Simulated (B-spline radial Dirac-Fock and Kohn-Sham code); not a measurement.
Method: Dirac-Fock ΔSCF + Breit + QED. Computed with a radial finite-basis atomic code. No correlation.

**Question.** An atom or ion in its tabulated ground configuration has these computed binding energies (the last is its least bound level). Which is it?

```
level  binding energy (eV)
   1s             148584.5
   2s              34047.0
2p1/2              33158.9
2p3/2              27313.6
3p1/2              12640.9
3p3/2              11117.9
   3d              10485.6
```

**Answer.** Fm⁷⁸⁺: Z = 100 with 22 electrons, [Ar] 3d4. The hydrogen-like estimate √(E/Ry) = 104.5 for the K level lies 4.5 above Z (screening lowers it, relativity raises it); the outermost level, at 10485.6 eV, fixes the charge.

**Question.** An atom or ion in its tabulated ground configuration has these computed binding energies (the last is its least bound level). Which is it?

```
level  binding energy (eV)
    K              36963.0
   L1               7737.1
   L3               7080.2
   M1               3001.9
 M2,3               2837.4
```

**Answer.** Xe³⁹⁺: Z = 54 with 15 electrons, [Ne] 3s2 3p3. The hydrogen-like estimate √(E/Ry) = 52.1 for the K level lies 1.9 below Z (screening lowers it, relativity raises it); the outermost level, at 2837.4 eV, fixes the charge.
